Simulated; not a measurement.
Reactions of F2H4O2Si2, SMILES `O[SiH](O)[SiH](F)F`.

Program: an electronic-structure code. Geometries: PBE0-D4/def2-TZVP. ΔE: electronic, gas phase. CCSD(T)/CBS adds triple-zeta CCSD(T) − MP2 to the extrapolated MP2 energy (def2 sets, frozen cores). This one scheme is used for every species. DFT in def2-TZVPP. Each species was taken in one conformer, which may not be the lowest.

| reaction | ωB97X-V (kJ/mol) | HF/CBS(def2) (kJ/mol) | PBE0-D4 (kJ/mol) | B2PLYP (kJ/mol) |
| --- | --- | --- | --- | --- |
| `O[SiH](O)[SiH](F)F` + HCl → `F[SiH](F)Cl` + `O[SiH2]O` | -130 | -148 | -123 | -137 |
| `O[SiH](O)[SiH](F)F` + `C[SiH](O)O` → `C[SiH](O)O[SiH](O)O` + `F[SiH2]F` | -168 | -195 | -156 | -174 |
| `O[SiH](O)[SiH](F)F` + `N[SiH](Cl)Cl` → `O[SiH](O)N[SiH](Cl)Cl` + `F[SiH2]F` | -105 | -120 | -97 | -108 |
| `O[SiH](O)[SiH](F)F` + `NBO` → `NB(O)[SiH](F)F` + `O[SiH2]O` | 7 | 7 | 9 | 5 |
| `O[SiH](O)[SiH](F)F` + `[SiH3]S` → `O[SiH](O)S[SiH3]` + `F[SiH2]F` | -98 | -104 | -97 | -101 |
| `O[SiH](O)[SiH](F)F` + `C=C[SiH2]O` → `C=C[SiH](O)[SiH](O)O` + `F[SiH2]F` | -12 | -2 | -12 | -11 |
| `O[SiH](O)[SiH](F)F` + `C[O][AlH2]` → `F[SiH](F)C[O][AlH2]` + `O[SiH2]O` | -18 | -22 | -12 | -20 |
| `O[SiH](O)[SiH](F)F` + H₂O → `O[SiH](O)[SiH](O)F` + H–F | 33 | 47 | 30 | 35 |
| `O[SiH](O)[SiH](F)F` + `N[SiH3]` → `O[SiH](O)N[SiH3]` + `F[SiH2]F` | -110 | -127 | -101 | -115 |
| `O[SiH](O)[SiH](F)F` + H₂ → `O[SiH](O)[SiH2]F` + H–F | 125 | 129 | 117 | 127 |

Problem. Give the CCSD(T)/CBS values in the same order. (Estimate.)

Solution. The program gave: -134, -175, -112, 5, -105, -14, -21, 33, -117, 124 kJ/mol.

Largest T1 diagnostic: 0.013, for `F[SiH](F)C[O][AlH2]`.

Wall-clock times of runs on species here (2 to 15 atoms): PBE0-D4/def2-TZVPP single point (24 runs), 0.05 to 5.5 s each on 2 to 4 threads, plus one NVIDIA H100 GPU for 3 of the runs; PBE0-D4/def2-TZVP vibrational analysis (18 runs), 0.15 s to 4 min each on 2 to 4 threads. They ran on various AMD EPYC, Arm Neoverse and Intel Xeon processors (where recorded). Some hosts and some GPUs were shared, so the times are rough. The program was a development build.
